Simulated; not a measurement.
C$_{2}$H$_{6}$BrNSi, SMILES `C=C(Br)N[SiH3]`. The species carries charge 0 and has multiplicity 1. The geometry is a stationary point of PBE0-D4/def2-TZVP. It is one conformer, not always the lowest.

```xyz
11

C     1.582    0.654   -0.009
C     0.919   -0.301    0.638
Br    1.847   -1.440    1.844
N    -0.415   -0.606    0.523
Si   -1.483    0.074   -0.667
H     1.055    1.333   -0.671
H     2.646    0.778    0.108
H    -0.771   -1.247    1.212
H    -1.638    1.543   -0.495
H    -2.783   -0.605   -0.451
H    -0.957   -0.183   -2.031
```

**Question.** What is the dipole moment at PBE/def2-TZVPP? (An estimate is asked.)

**Answer.** The calculation gave: 1.47 D, with components (-1.45, -0.01, -0.28) D in this frame, pointing from negative to positive charge.

**Question.** And with r2SCAN, B3LYP, ωB97M-V? (Best estimate.)

**Answer.** The program gave: r2SCAN 1.55 D, B3LYP 1.47 D, ωB97M-V 1.42 D.

**Question.** Give the Mulliken charges with PBE, B3LYP, r2SCAN in def2-TZVPP. (Best estimate.)

**Answer.** Computed: 
```
atom    PBE  B3LYP  r2SCAN
  C1  -0.29  -0.30   -0.30
  C2   0.13   0.14    0.18
 Br3  -0.09  -0.09   -0.10
  N4  -0.19  -0.25   -0.29
 Si5   0.24   0.32    0.35
  H6   0.08   0.09    0.08
  H7   0.10   0.11    0.10
  H8   0.14   0.14    0.16
  H9  -0.05  -0.06   -0.07
 H10  -0.04  -0.06   -0.06
 H11  -0.04  -0.05   -0.05
```

B3LYP here is the variant with VWN-RPA as its local correlation; programs differ in this.

Wall times of runs on this molecule (11 atoms): PBE0-D4/def2-TZVPP single point, 4.9 s; wB97M-V/def2-TZVPP single point, 18 s; PBE0-D4/def2-TZVP relaxation, 86 s. They ran on 4 threads of Arm Neoverse V1. The hosts were shared, and the program was a development build.
